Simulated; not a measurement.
Ra57+, 31 electrons, occupied as [Ar] 3d10 4s2 4p1 (the NIST ground configuration). Method: Dirac Kohn-Sham, PBEsol, spin-unpolarised, spherical densities, point nucleus; open shells are shared between the two j in proportion to 2j + 1; computed with a radial shooting solver on a logarithmic mesh with Libxc functionals.

Normalised radial functions P(r) = r R(r) (large component), r in bohr:

| r | 3d3/2 | 3d5/2 | 4d3/2 |
|---|---|---|---|
| 0.001308 | 0.0004 | 0.0001 | 0.0003 |
| 0.001663 | 0.0007 | 0.0002 | 0.0005 |
| 0.002097 | 0.0012 | 0.0004 | 0.0008 |
| 0.002666 | 0.0020 | 0.0008 | 0.0014 |
| 0.003389 | 0.0035 | 0.0016 | 0.0024 |
| 0.004309 | 0.0062 | 0.0032 | 0.0043 |
| 0.005434 | 0.0108 | 0.0062 | 0.0074 |
| 0.006908 | 0.0192 | 0.0120 | 0.0132 |
| 0.008781 | 0.0340 | 0.0230 | 0.0233 |
| 0.01107 | 0.0592 | 0.0425 | 0.0405 |
| 0.01408 | 0.1039 | 0.0789 | 0.0711 |
| 0.0179 | 0.1801 | 0.1434 | 0.1228 |
| 0.02275 | 0.3058 | 0.2536 | 0.2074 |
| 0.02869 | 0.4963 | 0.4256 | 0.3341 |
| 0.03648 | 0.7887 | 0.6973 | 0.5242 |
| 0.04637 | 1.1926 | 1.0830 | 0.7757 |
| 0.05848 | 1.6745 | 1.5566 | 1.0505 |
| 0.07434 | 2.1995 | 2.0911 | 1.2887 |
| 0.0945 | 2.6158 | 2.5406 | 1.3379 |
| 0.1201 | 2.7490 | 2.7269 | 1.0256 |
| 0.1515 | 2.4928 | 2.5248 | 0.2915 |
| 0.1926 | 1.8678 | 1.9352 | -0.7799 |
| 0.2448 | 1.1024 | 1.1710 | -1.7378 |
| 0.3088 | 0.4978 | 0.5431 | -2.0683 |
| 0.3925 | 0.1502 | 0.1693 | -1.6429 |
| 0.499 | 0.0279 | 0.0326 | -0.8568 |
| 0.6344 | 0.0028 | 0.0034 | -0.2747 |
| 0.8 | 0.0001 | 0.0002 | -0.0520 |
| 1.017 | 0.0000 | 0.0000 | -0.0045 |

3d3/2: eigenvalue -6353.5 eV, 0 radial nodes, <r> = 0.139 bohr, 90 % of the charge inside 0.215 bohr. 3d5/2: eigenvalue -6198.6 eV, 0 radial nodes, <r> = 0.144 bohr, 90 % of the charge inside 0.221 bohr. 4d3/2 (empty): eigenvalue -3281.5 eV, 1 radial node at r = 0.162 bohr, <r> = 0.308 bohr, 90 % of the charge inside 0.448 bohr.

Timing: the run behind this needed 0.13 s of wall time on one thread (processor not recorded).
